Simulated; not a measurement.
Reactions of C4H6 (`C=CC=C`).

Program: an electronic-structure code. Geometries: PBE0-D4/def2-TZVP. ΔE: electronic, gas phase. CCSD(T)/CBS adds triple-zeta CCSD(T) − MP2 to the extrapolated MP2 energy (def2 sets, frozen cores). This one scheme is used for every species. Functionals use def2-TZVPP. One conformer a species, not always the lowest.

| reaction | CCSD(T)/CBS(def2) (kJ/mol) |
| --- | --- |
| `C=CC=C` + `[OH][AlH][OH]` → `C=C[O][AlH][OH]` + ethylene | 60 |
| `C=CC=C` + `C1=CN1` → `C=CN1C=C1` + ethylene | 34 |
| `C=CC=C` + `C#CCOC=O` → `C#CCOC(=O)C=C` + ethylene | ? |
| `C=CC=C` + `CCF` → `C=CCCF` + ethylene | 27 |

(1) Fill in the missing values. (An estimate is asked.)

Largest T1 diagnostic: 0.015, for `C#CCOC=O`.

## Answers

(1) The program gave: `C=CC=C` + `C#CCOC=O` → `C#CCOC(=O)C=C` + ethylene: -3.5 kJ/mol.

Wall-clock times of runs on species here: PBE0-D4/def2-TZVP vibrational analysis (7 runs), 11 s to 3.2 min each. They ran on 2 to 4 threads of various AMD EPYC, Arm Neoverse and Intel Xeon processors (where recorded). Some shared hosts; development build.
